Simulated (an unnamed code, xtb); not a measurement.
**CH5AlO3: which of two structures lies lower**

Structure I is `C[O][Al]([OH])[OH]`, a singlet and structure II is a singlet given by its coordinates. Both are isolated molecules in the gas phase, relaxed with PBE0-D4/def2-SVP; the shapes shown needn't be the lowest conformers.

I (Å):

```xyz
10

C    -0.0778    1.4130   -0.4294
Al   -1.6483   -0.0370    1.4865
O    -0.9834    1.2418    0.6092
O    -2.7693    0.2721    2.7199
O    -1.1915   -1.6291    1.1300
H    -0.5565    1.9215   -1.2857
H     0.7702    2.0447   -0.1085
H     0.3402    0.4589   -0.8006
H    -3.0609    1.1524    2.9607
H    -1.5317   -2.3972    1.5903
```

II (Å):

```csv
atom,x (Å),y (Å),z (Å)
C,-0.8826,1.4941,-0.8375
Al,-1.5408,-0.6133,0.0835
O,-2.3028,1.0993,-0.6268
O,-0.1755,0.4667,-0.3325
O,-2.0956,-1.6309,-1.1820
H,-2.7473,0.9241,-1.4692
H,-0.7470,1.6664,-1.9248
H,-0.7567,2.4467,-0.2905
H,-1.7955,-0.9735,1.5997
H,-2.3508,-2.5492,-1.0949
```

Close contacts (Å): C1–O3 1.49, C1–O4 1.35, Al2–O3 2.00, Al2–O4 1.79, Al2–O5 1.72, C1–H7 1.11, C1–H8 1.11, Al2–H9 1.58, O3–H6 0.97, O5–H10 0.96.

Problem. Estimate which is lower in electronic energy at CCSD(T)/def2-SVP + ΔMP2/def2-TZVPP, and by roughly how much.

Solution. The CCSD(T)/def2-SVP + ΔMP2/def2-TZVPP calculation puts structure I lower, by 142.2 kJ/mol.

How the difference moves with the method:

| level | geometry | E(II) − E(I) (kJ/mol) | departure from the last row (kJ/mol) | job, with rough time for the two |
| --- | --- | --- | --- | --- |
| PBE0-D4/def2-SVP | PBE0-D4/def2-SVP | +109.1 | −33.2 | optimisation, 57 s |
| HF/def2-SVP | PBE0-D4/def2-SVP | +134.3 | −7.9 | part of the CCSD(T) run |
| MP2/def2-SVP | PBE0-D4/def2-SVP | +128.0 | −14.3 | part of the CCSD(T) run |
| CCSD(T)/def2-SVP | PBE0-D4/def2-SVP | +119.9 | −22.4 | single point |
| CCSD(T)/def2-SVP + ΔMP2/def2-TZVPP | PBE0-D4/def2-SVP | +142.2 |  | single point, 23 s |

The levels shown agree on the order. The largest departure from CCSD(T)/def2-SVP + ΔMP2/def2-TZVPP is that of PBE0-D4/def2-SVP, 33.2 kJ/mol. Levels run at GFN2-xTB geometries aren't shown. The last row adds to CCSD(T) the change of the MP2 difference between the two basis sets, here +22.4 kJ/mol, a large step that makes the value less sure.

With harmonic frequencies from PBE0-D4/def2-SVP (ideal gas, rigid rotor, one conformer each, 298.15 K, 1 atm): on the last row, ΔE + ΔZPE = +139.2, ΔH = +135.9, ΔG = +145.5 kJ/mol.

The correlated steps freeze 9 core orbitals. Mirror images aren't counted in ΔG. Programs: unnamed code; the last row on 2 threads of Arm Neoverse V2 on a shared host.
